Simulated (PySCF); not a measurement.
The same groups moved round the core (styrene trifluoromethyl). Gas-phase values, no solvent. One relaxed conformer stands for each flexible species; it need not be the lowest. Strings in code marks are SMILES.

The brightest of the four lowest singlets (TDA) from two functionals at the same geometries (PBE0-D3(BJ)/def2-SVP), both in PySCF: PBE-D3(BJ)/def2-TZVP and PBE0-D3(BJ)/def2-TZVP. Excitations are Tamm–Dancoff values on a coarser integration grid. The basis has no diffuse functions, so Rydberg states are missing or too high.

```
species                                           PBE-D3(BJ)/def2-TZVP (eV)
------------------------------------------------  -------------------------
`C=Cc1ccc(C(F)(F)F)cc1` (C–C–C–C torsion 179°)                         4.92
`C=Cc1cccc(C(F)(F)F)c1` (C–C–C–C torsion 180°)                         5.01
`C=Cc1ccccc1C(F)(F)F` (C–C–C–C torsion 27°)                            5.02
`FC(F)(F)/C=C/c1ccccc1` (C–C–C–C torsion 180°)                         4.90
`c1cc(/C=C\C(F)(F)F)ccc1` (C–C–C–C torsion 152°)                       4.86
```

Q: What does PBE0-D3(BJ)/def2-TZVP give for each?

A: 
- `C=Cc1ccc(C(F)(F)F)cc1` (C–C–C–C torsion 179°): 5.21
- `C=Cc1cccc(C(F)(F)F)c1` (C–C–C–C torsion 180°): 5.28
- `C=Cc1ccccc1C(F)(F)F` (C–C–C–C torsion 27°): 5.31
- `FC(F)(F)/C=C/c1ccccc1` (C–C–C–C torsion 180°): 5.19
- `c1cc(/C=C\C(F)(F)F)ccc1` (C–C–C–C torsion 152°): 5.20
Over these rows, drawn at random from the members with no instability flagged (it was tested for open shells, ions and some series alone), PBE minus PBE0-D3(BJ): mean -0.30 eV, from -0.34 eV to -0.27 eV.
